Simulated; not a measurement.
`[AlH2][SiH2][SiH2]Cl` + `NCC=C=O` → `[NH2][AlH][SiH2][SiH2]Cl` + `CC=C=O`  (formal exchange of groups at the Al–H bond)

Isolated molecules relaxed with PBE0-D4/def2-TZVP; ΔE leaves out vibrations. CBS: MP2 limit from def2 TZ/QZ plus the TZ coupled-cluster correction, frozen cores. Functionals use def2-TZVPP. B3LYP here is the variant with VWN-RPA as its local correlation; programs differ in this. One conformer a species, not always the lowest. Close contacts that the SMILES don't draw, and that count in the energies: Cl···Al 2.53 Å in `[AlH2][SiH2][SiH2]Cl`.

```json
{"level": "PBE-D4", "ΔE (kJ/mol)": "-154.3", "difference from CCSD(T)/CBS": "11.5"}
{"level": "ωB97M-V", "ΔE (kJ/mol)": "-158.8", "difference from CCSD(T)/CBS": "7.0"}
{"level": "B2PLYP", "ΔE (kJ/mol)": "-170.8", "difference from CCSD(T)/CBS": "-5.0"}
{"level": "PBE", "ΔE (kJ/mol)": "-155.6", "difference from CCSD(T)/CBS": "10.2"}
{"level": "r2SCAN", "ΔE (kJ/mol)": "-164.7", "difference from CCSD(T)/CBS": "1.1"}
{"level": "B3LYP", "ΔE (kJ/mol)": "-171.0", "difference from CCSD(T)/CBS": "-5.2"}
{"level": "SCS-MP2/def2-TZVPP", "ΔE (kJ/mol)": "-167.6", "difference from CCSD(T)/CBS": "-1.8"}
{"level": "CCSD/def2-TZVPP", "ΔE (kJ/mol)": "-166.2", "difference from CCSD(T)/CBS": "-0.4"}
{"level": "MP2/def2-QZVPP", "ΔE (kJ/mol)": "-169.5", "difference from CCSD(T)/CBS": "-3.7"}
{"level": "MP2/CBS(def2)", "ΔE (kJ/mol)": "-170.4", "difference from CCSD(T)/CBS": "-4.6"}
{"level": "CCSD(T)/CBS", "ΔE (kJ/mol)": "-165.8", "difference from CCSD(T)/CBS": "0"}
```

Largest T1 diagnostic among the species: 0.015.

In def2-TZVPP, CCSD(T) changes the Hartree–Fock value by +12.4 kJ/mol (the triples alone add +2.8 kJ/mol) and MP2 changes it by +7.9 kJ/mol.

CCSD(T)/CBS has its own doubt, a few kJ/mol and more with outer-core shells, so smaller differences from it don't rank the levels.

Wall times of runs on species here (8 to 12 atoms): PBE-D4/def2-TZVPP single point (4 runs), 1.8 to 4.1 s each on 2 to 4 threads; B97M-V/def2-TZVPP single point (3 runs), 6.5 to 15 s each on 2 threads; PBE0-D4/def2-TZVP relaxation (4 runs), 13 to 49 s each on 2 to 4 threads; CCSD(T)/def2-TZVPP single point (4 runs), 36 s to 6.7 min each on 2 to 4 threads. They ran on Arm Neoverse V1 or Arm Neoverse V2. The hosts were shared, and the program was a development build.
